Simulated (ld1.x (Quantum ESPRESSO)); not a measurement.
## LDA (PZ) RRKJ dataset for lead (Pb), scalar-relativistic all-electron reference.

Input for ld1.x (Quantum ESPRESSO) 7.5:

```
&input
   title='Pb', zed=82., rel=1, dft='PZ', iswitch=3,
   config='[Xe] 4f14 5d10 6s2 6p2',
   nld=4, rlderiv=2.20, eminld=-12.0, emaxld=5.0, deld=0.04
 /
 &inputp
   pseudotype=2, tm=.false., rho0=0.005, lloc=-1, rcloc=1.75,
   nlcc=.true., rcore=0.35,
   file_pseudopw='Pb.UPF', file_wfcaegen='ae.wfc', file_wfcncgen='nc.wfc', file_beta='beta', file_chi='chi'
 /
4
6S  1  0   2.00   0.00  1.75  1.75  0.0
6P  2  1   2.00   0.00  2.00  2.00  0.0
5D  3  2  10.00   0.00  1.70  1.70  0.0
4F  4  3  14.00   0.00  0.40  0.40  0.0
 &test
   configts(1)='4f14 5d10 6s2 6p2'
 /
```

Command:

```bash
ld1.x < Pb.in > Pb.out
```

Output (shortened: banner, matrices, multipoles, cross overlaps and the repeated all-electron block are left out):

```
Program LD1 v.7.5
     --------------------------- All-electron run ----------------------------

     Pb
     scalar relativistic calculation

     atomic number is 82.00
     dft =PZ   lsd =0 sic =0 latt =0  beta=0.20 tr2=1.0E-14
     Exchange-correlation= PZ
                           (   1   1   0   0   0   0   0)
     mesh =1281 r(mesh) =  98.81810 a.u. xmin = -7.00 dx = 0.01250
     1 Ry =  13.60569312 eV, c = 137.03599908

     n l     nl                  e(Ry)          e(Ha)          e(eV)
     1 0     1S 1( 2.00)     -6472.9756     -3236.4878    -88069.3200
     2 0     2S 1( 2.00)     -1157.8566      -578.9283    -15753.4421
     2 1     2P 1( 6.00)      -993.4006      -496.7003    -13515.9043
     3 0     3S 1( 2.00)      -277.9193      -138.9597     -3781.2852
     3 1     3P 1( 6.00)      -230.7801      -115.3901     -3139.9233
     4 0     4S 1( 2.00)       -62.8655       -31.4328      -855.3293
     4 1     4P 1( 6.00)       -47.4160       -23.7080      -645.1274
     3 2     3D 1(10.00)      -182.6636       -91.3318     -2485.2643
     5 0     5S 1( 2.00)       -10.6149        -5.3074      -144.4228
     5 1     5P 1( 6.00)        -6.3177        -3.1589       -85.9569
     4 2     4D 1(10.00)       -29.5427       -14.7713      -401.9482
     4 3     4F 1(14.00)        -9.7944        -4.8972      -133.2591
     5 2     5D 1(10.00)        -1.5646        -0.7823       -21.2870
     6 0     6S 1( 2.00)        -0.9058        -0.4529       -12.3238
     6 1     6P 1( 2.00)        -0.2727        -0.1363        -3.7103

     final scf error:  6.7E-15 reached in  29 iterations

     Etot =  -41741.400205 Ry,  -20870.700103 Ha, -567920.681719 eV

     Ekin =   47183.676117 Ry,   23591.838058 Ha,  641966.617658 eV
     Encl = -104252.812133 Ry,  -52126.406066 Ha,-1418431.769088 eV
     Eh   =   16078.193904 Ry,    8039.096952 Ha,  218754.972225 eV
     Exc  =    -750.458093 Ry,    -375.229046 Ha,  -10210.502514 eV

     normalization and overlap integrals

     s(1S/1S) =  1.000000  <r> =   0.0161  <r2> =    0.0004  r(max) =   0.0099
     s(2S/2S) =  1.000000  <r> =   0.0676  <r2> =    0.0054  r(max) =   0.0575
     s(2P/2P) =  1.000000  <r> =   0.0615  <r2> =    0.0046  r(max) =   0.0476
     s(3S/3S) =  1.000000  <r> =   0.1746  <r2> =    0.0349  r(max) =   0.1622
     s(3P/3P) =  1.000000  <r> =   0.1766  <r2> =    0.0362  r(max) =   0.1622
     s(4S/4S) =  1.000000  <r> =   0.3845  <r2> =    0.1668  r(max) =   0.3609
     s(4P/4P) =  1.000000  <r> =   0.4103  <r2> =    0.1912  r(max) =   0.3842
     s(3D/3D) =  1.000000  <r> =   0.1600  <r2> =    0.0299  r(max) =   0.1311
     s(5S/5S) =  1.000000  <r> =   0.8524  <r2> =    0.8144  r(max) =   0.7833
     s(5P/5P) =  1.000000  <r> =   0.9763  <r2> =    1.0758  r(max) =   0.8766
     s(4D/4D) =  1.000000  <r> =   0.4312  <r2> =    0.2146  r(max) =   0.3890
     s(4F/4F) =  1.000000  <r> =   0.4539  <r2> =    0.2468  r(max) =   0.3476
     s(5D/5D) =  1.000000  <r> =   1.3067  <r2> =    1.9925  r(max) =   1.0707
     s(6S/6S) =  1.000000  <r> =   2.3044  <r2> =    6.0362  r(max) =   1.9509
     s(6P/6P) =  1.000000  <r> =   3.3422  <r2> =   13.0358  r(max) =   2.6334

     ------------------------ End of All-electron run ------------------------

     --------------------- Generating NC pseudopotential ---------------------

      Generating local potential from pseudized AE potential:
      Matching radius rcloc =   1.7500

      Local pseudo, rcloc= 1.765 Estimated cut-off energy=     8.09 Ry

      Computing core charge for nlcc:

       r > 0.35 : true rho core
       r < 0.35 : rho core = a sin(br)/r    a= 194.70  b=   5.69

      Integrated core pseudo-charge :  30.55

      Wfc   6S  rcut= 1.765  Estimated cut-off energy=       13.51 Ry
      Using 4 Bessel functions for this wfc, rho(0) = 0.005
      This function has    0 nodes for 0 < r <    1.765

      Wfc   6P  rcut= 2.000  Estimated cut-off energy=       42.17 Ry
      This function has    0 nodes for 0 < r <    2.000

      Wfc   5D  rcut= 1.679  Estimated cut-off energy=       83.83 Ry
      This function has    0 nodes for 0 < r <    1.679

      Wfc   4F  rcut= 0.404  Estimated cut-off energy=     1794.23 Ry
      This function has    0 nodes for 0 < r <    0.404

     ------------------- End of pseudopotential generation -------------------

     Computing logarithmic derivative in   2.19691
     Computing logarithmic derivative in   2.19691
     Computing the partial wave expansion
     R is outside the sphere for l=    0 j= 0.00
     R is outside the sphere for l=    1 j= 0.00
     R is outside the sphere for l=    2 j= 0.00
     R is outside the sphere for l=    3 j= 0.00

     ---------------------- Testing the pseudopotential ----------------------

     Pb
     scalar relativistic calculation

     atomic number is 82.00   valence charge is 28.00
     dft =PZ   lsd =0 sic =0 latt =0  beta=0.20 tr2=1.0E-14
     mesh =1281 r(mesh) =  98.81810 xmin = -7.00 dx = 0.01250

     n l     nl             e AE (Ry)        e PS (Ry)    De AE-PS (Ry)
     4 3     4F   1(14.00)       -9.79436       -9.79436       -0.00000
     3 2     5D   1(10.00)       -1.56456       -1.56457        0.00000
     1 0     6S   1( 2.00)       -0.90579       -0.90579        0.00000
     2 1     6P   1( 2.00)       -0.27270       -0.27270       -0.00000

     eps = 2.7E-16  iter =  4

     Etot =  -41741.400205 Ry,  -20870.700103 Ha, -567920.681719 eV
     Etotps = -1054.856383 Ry,    -527.428191 Ha,  -14352.052234 eV

     Ekin =    1637.318987 Ry,     818.659494 Ha,   22276.859684 eV
     Encl =   -1752.563127 Ry,    -876.281564 Ha,  -23844.836085 eV
     Ehrt =     785.471289 Ry,     392.735645 Ha,   10686.881318 eV
     Ecxc =    -230.756722 Ry,    -115.378361 Ha,   -3139.605145 eV
     (Ecc =    -123.343582 Ry,     -61.671791 Ha,   -1678.174929 eV)
     Epseu=   -1494.326810 Ry,    -747.163405 Ha,  -20331.352006 eV

     ---------------------- End of pseudopotential test ----------------------
```

A Bessel basis up to 400 Ry misses an occupied level by 9.48 Ry, so cutoffs were not judged. Note: ghost state, extra bound levels that the all-electron valence spectrum of the same l lacks: s at -57.0 eV (other channels not judged).

Generation and configuration tests took about 2.3 s on one core of a shared server CPU.
